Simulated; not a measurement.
Cost and result for the atomization energy of C2H5AlZn, SMILES `[CH3][Al]1[CH2][Zn]1` (9 atoms, 9 bonds).

Cartesian coordinates in Å:
```
C -0.644 -1.088 -1.262
Al 0.063 -0.361 0.404
C 0.919 1.211 1.025
Zn -0.918 0.964 2.243
H -0.735 -2.176 -1.233
H 0.009 -0.823 -2.101
H -1.639 -0.677 -1.460
H 1.411 1.103 2.004
H 1.534 1.848 0.380
```

The species carries charge 0 and has multiplicity 1. For Zn the d shell is correlated and the shells below it are frozen. Scalar relativity is left out up to krypton. All single points use the PBE0-D4/def2-TZVP geometry. Program: an electronic-structure code. All runs use 4 threads of an Arm Neoverse V1 on a shared host. Times are those of one run each, without the atoms' runs, and a repeat can differ threefold. Electronic energies, without spin–orbit coupling; frozen cores. CCSD(T)/CBS adds CCSD(T) − MP2 in def2-TZVPP to the MP2 limit, and its time is that of the two runs behind it. T1 = 0.018; the RHF reference is unstable towards UHF. With those shells the extrapolation isn't a true limit. HSE06 is the plane-wave form, built on full-range PBE exchange.

CCSD(T)/CBS is a level of theory with its own doubt, some kJ/mol a heavy atom from the limit and from the frozen cores, so smaller differences don't rank the functionals.

| level | functions | wall time | atomization (kJ/mol) | difference from CCSD(T)/CBS | per bond |
| --- | --- | --- | --- | --- | --- |
| LDA (SPW92)/def2-TZVPP | 238 | 2 s | 3132.7 | 396.0 | 44.0 |
| PBE-D4/def2-TZVPP (with forces) | 238 | 2.5 s | 2791.8 | 55.1 | 6.1 |
| PBE0-D4/def2-TZVPP | 238 | 3 s | 2747.8 | 11.1 | 1.2 |
| HSE06-D4/def2-TZVPP | 238 | 3.4 s | 2750.9 | 14.2 | 1.6 |
| BHLYP-D4/def2-TZVPP | 238 | 3.5 s | 2646.6 | -90.1 | -10.0 |
| CCSD(T)/def2-SVP | 102 | 3.5 s | 2590.3 | -146.4 | -16.3 |
| r2SCANh-D4/def2-TZVPP | 238 | 5.5 s | 2752.3 | 15.6 | 1.7 |
| B2PLYP/def2-TZVPP | 238 | 6 s | 2699.2 | -37.5 | -4.2 |
| ωB97X-V/def2-TZVPP | 238 | 8.5 s | 2721.5 | -15.2 | -1.7 |
| ωB97M-V/def2-TZVPP (with forces) | 238 | 13 s | 2733.3 | -3.4 | -0.4 |
| MP2/def2-QZVPP | 434 | 21 s | 2744.6 | 7.9 | 0.9 |
| CCSD(T)/def2-TZVPP | 238 | 90 s | 2671.0 | -65.7 | -7.3 |
| CCSD(T)/CBS(def2) | – | 110 s | 2736.7 | 0.0 | 0.0 |

Leaving LDA and LC-ωPBE aside and taking each functional with its dispersion term where it has one, the values spread over 145.1 kJ/mol, from BHLYP-D4 to PBE-D4. LDA lies +357.0 kJ/mol from PBE without D4, its usual overbinding. From BLYP to BHLYP (50 % exact exchange), in def2-TZVPP and without D4, the atomization energy moves by −52.3 kJ/mol: exact exchange takes away binding that semilocal exchange gives to molecules. In def2-TZVPP, CCSD(T) changes the Hartree–Fock value by +711.0 kJ/mol (the triples alone add +54.0 kJ/mol) and MP2 changes it by +745.2 kJ/mol; breaking electron pairs costs correlation energy, which Hartree–Fock lacks.
